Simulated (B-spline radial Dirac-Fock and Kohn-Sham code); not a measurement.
**Th⁶⁺: non-radiative channels of the N6 vacancy**

System: the Th⁶⁺ ion, 1s2 2s2 2p6 3s2 3p6 3d10 4s2 4p6 4d10 4f14 5s2 5p6 5d10 6s2 6p4.

Calculated with a radial B-spline solver, using independent-particle radiative and Coulomb Auger rates from relativistic LDA hole-state orbitals, with Dirac-Fock energies. Kinetic energies are configuration averages from the vacuum level; the two-hole energies are estimated from single-hole states.

| transition | kinetic energy (eV) | width (meV) | share (%) |
| --- | --- | --- | --- |
| N6-O2P2 | 2.55 | 2.45 | 4.0 |
| N6-O2P3 | 12.76 | 4.99 | 8.1 |
| N6-O3P1 | – | 3.24 | 5.2 |
| N6-O3P2 | – | 1.71 | 2.8 |
| N6-O3P3 | – | 1.30 | 2.1 |
| N6-O4O4 | 63.93 | 12.1 | 19.5 |
| N6-O4O5 | 70.79 | 18.7 | 30.2 |
| N6-O5O5 | 78.10 | 3.01 | 4.9 |
| N6-O4P1 | 123.8 | 1.42 | 2.3 |
| N6-O5P1 | 130.8 | 0.767 | 1.2 |
| N6-O4P2 | 144.8 | 3.96 | 6.4 |
| N6-O5P2 | 151.7 | 3.03 | 4.9 |
| N6-O4P3 | 155.0 | 3.06 | 4.9 |
| N6-O5P3 | 162.0 | 1.58 | 2.6 |
| N6-P1P2 | 202.8 | 0.232 | 0.4 |
| N6-P1P3 | 212.8 | 0.196 | 0.3 |

A dash stands for an energy that rests on an unreliable hole state.

The listed channels hold 100 % of the non-radiative rate. Summed by principal shells, of 0.0619 eV in all: NOO 54.6 %, NOP 44.4 %, NPP 1.0 %.
